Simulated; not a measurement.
Two isomers of C3H7NSi: A = `C[SiH](C)C#N`, B = `NC#CC[SiH3]`.

Computed with an electronic-structure code on PBE0-D4/def2-TZVP structures; ΔE is electronic, products minus reactants. CCSD(T)/CBS adds triple-zeta CCSD(T) − MP2 to the extrapolated MP2 energy (def2 sets, frozen cores). Functionals use def2-TZVPP. B3LYP here is the variant with VWN-RPA as its local correlation; programs differ in this. Each species was taken in one conformer, which may not be the lowest.

A:

```xyz
12

C    -1.3073    0.6874    0.7677
Si   -0.1722   -0.5035   -0.1011
C     0.9877    0.3167   -1.3024
C     0.8654   -1.3385    1.1999
N     1.5152   -1.8359    2.0110
H    -1.9387    0.1686    1.4915
H    -1.9567    1.1873    0.0446
H    -0.7354    1.4514    1.2990
H    -0.9352   -1.5985   -0.7510
H     1.5931    1.0754   -0.8015
H     0.4228    0.8026   -2.1019
H     1.6614   -0.4130   -1.7559
```

B:

```xyz
12

N    -1.3948   -0.9975   -2.4110
C    -0.6741   -0.8313   -1.2854
C    -0.0778   -0.7078   -0.2457
C     0.6222   -0.4872    1.0007
Si    0.5861    1.3495    1.4379
H    -1.4673   -0.1788   -2.9964
H    -1.1689   -1.8235   -2.9446
H     1.6703   -0.8022    0.9417
H     0.1641   -1.0423    1.8273
H    -0.8178    1.8085    1.5911
H     1.3120    1.5744    2.7185
H     1.2460    2.1381    0.3659
```

Question: Which is lower in electronic energy at CCSD(T)/CBS, and by how much? (Estimate.)

Answer: The calculation gave: A, by 63.2 kcal/mol.

Question: Give E(B) − E(A) in kcal/mol with CCSD(T)/def2-SVP, PBE0-D4, CCSD/def2-TZVPP, B3LYP-D4, B3LYP, HF/def2-TZVPP, r2SCAN-D4. (An estimate is asked.)

Answer: The calculation gave: CCSD(T)/def2-SVP 61.6, PBE0-D4 57.6, CCSD/def2-TZVPP 64.4, B3LYP-D4 59.6, B3LYP 59.1, HF/def2-TZVPP 63.6, r2SCAN-D4 60.6. None reverses the order clearly.

Question: Does the order hold for the free energy at 298.15 K (harmonic terms from PBE0-D4)? (An estimate is asked.)

Answer: The calculation gave: Yes: G(B) − G(A) = +61.6 kcal/mol, for one conformer each.

Largest T1 diagnostic: 0.012.

At CCSD(T), def2-SVP lies −1.6 kcal/mol from the extrapolated value and def2-TZVPP +1.4 kcal/mol. From PBE to PBE0 (25 % exact exchange), in def2-TZVPP and without D4, E(B) − E(A) moves by +0.8 kcal/mol.

Wall times of runs on species here (12 atoms): PBE0-D4/def2-TZVPP single point (2 runs), 2.5 s each; r2SCAN-D4/def2-TZVPP single point (2 runs), 3.6 to 3.7 s each; B3LYP-D4/def2-TZVPP single point (2 runs), 3.8 s each; PBE0-D4/def2-TZVP relaxation (2 runs), 15 to 25 s each; CCSD(T)/def2-TZVPP single point (2 runs), 1.7 to 1.8 min each; PBE0-D4/def2-TZVP vibrational analysis (2 runs), 2.2 to 2.3 min each. They ran on 4 threads of AMD EPYC 7B13 (where recorded). Some hosts were shared with other jobs. The program was a development build.
